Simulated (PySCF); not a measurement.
Species: C₈H₇PS.
SMILES: `C(#C)c1sc(C2CC2)cp1`

A linear-response calculation (PySCF, def2-SVPD basis, gas phase, vertical, core orbitals frozen in the response) gave these numbers; the functional is withheld.

Orbital energies (eV): HOMO-3 -9.60, HOMO-2 -9.14, HOMO-1 -8.58, HOMO -7.44, LUMO -0.87, LUMO+1 0.93, LUMO+2 0.94.

```json
{"state": "S1", "E (eV)": "4.06", "f": "0.263", "main configurations (H = HOMO, L = LUMO)": "H→L (94%)"}
{"state": "S2", "E (eV)": "4.79", "f": "0.0027", "main configurations (H = HOMO, L = LUMO)": "H-2→L (96%)"}
{"state": "S3", "E (eV)": "4.84", "f": "0.059", "main configurations (H = HOMO, L = LUMO)": "H-1→L (80%), H→L+2 (16%)"}
{"state": "S4", "E (eV)": "5.19", "f": "0.0004", "main configurations (H = HOMO, L = LUMO)": "H→L+1 (42%), H→L+4 (19%), H-3→L (15%)"}
{"state": "S5", "E (eV)": "5.32", "f": "0.0044", "main configurations (H = HOMO, L = LUMO)": "H-3→L (77%), H→L+1 (14%)"}
{"state": "S6", "E (eV)": "5.56", "f": "0.0000", "main configurations (H = HOMO, L = LUMO)": "H→L+4 (36%), H→L+1 (17%), H→L+7 (13%)"}
```

Triplets, Tamm–Dancoff:

```tsv
state	E (eV)	λ (nm)	main configurations (H = HOMO, L = LUMO)
T1	2.44	509.1	H→L (93%)
T2	3.80	326.1	H-1→L (92%)
T3	4.19	295.9	H-2→L (79%), H-3→L (12%)
T4	4.40	281.9	H→L+2 (69%), H-4→L (8%)
```

Vertical ionisation energy by ΔSCF with the same functional: 7.98 eV. Mean static polarisability: 141.0 au.

Question: Name the functional.
A. CAM-B3LYP
B. PBE
C. HF
D. PBE0

Answer: A. CAM-B3LYP is range-separated, 19% exact exchange at short range and 65% at long range (ω = 0.33 bohr⁻¹). In this run −ε(HOMO) = 7.44 eV differs from the ΔSCF value by -0.54 eV, and S1 differs from the orbital gap of 6.57 eV by -2.52 eV. The ratio −ε(HOMO)/IP is 0.93. Usual ranges for neutral molecules in this basis: 0.85 to 0.93 with CAM-B3LYP, 0.5 to 0.7 with PBE, 0.7 to 0.83 with PBE0; Hartree–Fock can't fall below 1, since the ion's relaxation only lowers the ΔSCF value.

Method: TDDFT CAM-B3LYP/def2-SVPD, vertical, gas phase, core orbitals frozen in the response (PySCF). Isolated species at its PBE0-D3(BJ)/def2-SVP geometry (one conformer only).

The run took 5.2 min on Arm Neoverse V2, one thread, shared host with 96 logical CPUs at a one-minute load of 38, and the process peaked at 1.4 GiB of memory.

Shape of the structure used: `[CH:1]#[C:2][c:3]1[p:4][cH:5][c:6]([CH:7]2[CH2:8][CH2:9]2)[s:10]1`: C5–C6–C7–C8 35°.
